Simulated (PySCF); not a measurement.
## Finite-field polarisability of Br+ (bromine, charge +1)

[Ar] 3d10 4s2 4p4, high-spin 3P determinant. Computed with PySCF 2.14 in aug-cc-pVTZ-DK (7s6p4d2f, 59 functions), with scalar relativity by spin-free X2C-1e. Frozen: [Ar] 3d10. Energy changes in a uniform field (μhartree):

```csv
axis,F (au),HF,MP2,CCSD,CCSD(T)
x,0.0041,-100.966,-101.172,-100.933,-101.050
x,0.0082,-403.922,-404.752,-403.799,-404.267
y,0.004,-102.031,-103.142,-102.976,-103.231
y,0.008,-408.256,-412.706,-412.044,-413.066
```

By symmetry the remaining axis equals x.

Q: Derive α along x at CCSD(T) from the two fields.

A: With ΔE = −αF²/2 − γF⁴/24, α = −(16 ΔE(F) − ΔE(2F))/(6F²) = 12.02 bohr³.

Q: And the mean polarisability at each level?

A: The components xx, yy, zz at CCSD(T) are 12.02, 12.90, 12.02, the third axis being equal by symmetry to one of the two computed. Means: HF 12.26, MP2 12.32, CCSD 12.30, CCSD(T) 12.32 bohr³.
